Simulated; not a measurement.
Input for the program:
Input:
```yaml
crystal:
  periodic: [false, false, false]
  atoms:
    - {symbol: F, position_ang: [-0.86134566, -0.63254016, -1.02874238]}
    - {symbol: C, position_ang: [-0.35035604, -0.00774362, 0.01889747]}
    - {symbol: F, position_ang: [-0.84407447, 1.21875581, 0.05006863]}
    - {symbol: F, position_ang: [-0.74576507, -0.64039210, 1.11088556]}
    - {symbol: Cl, position_ang: [1.42134135, 0.03141469, -0.07666418]}
basis:
  gaussian:
    orbitals: STO-3G
magnetization: {spin_polarized: false}
correlation: {method: ccsd_t}
```

### Question
What is the computed number of basis functions (CCSD(T)/STO-3G)?

### Answer
29

### Question
Give the total energy at the level CCSD(T)/STO-3G.

### Answer
-786.2364 Eh

### Question
What is the computed coupled-cluster correlation energy (without the perturbative part) (CCSD(T)/STO-3G)?

### Answer
-0.1315 Eh

### Question
Predict the MP2 correlation energy from CCSD(T)/STO-3G.

### Answer
-0.1077 Eh

### Question
Predict the T1 diagnostic from CCSD(T)/STO-3G.

### Answer
0.009
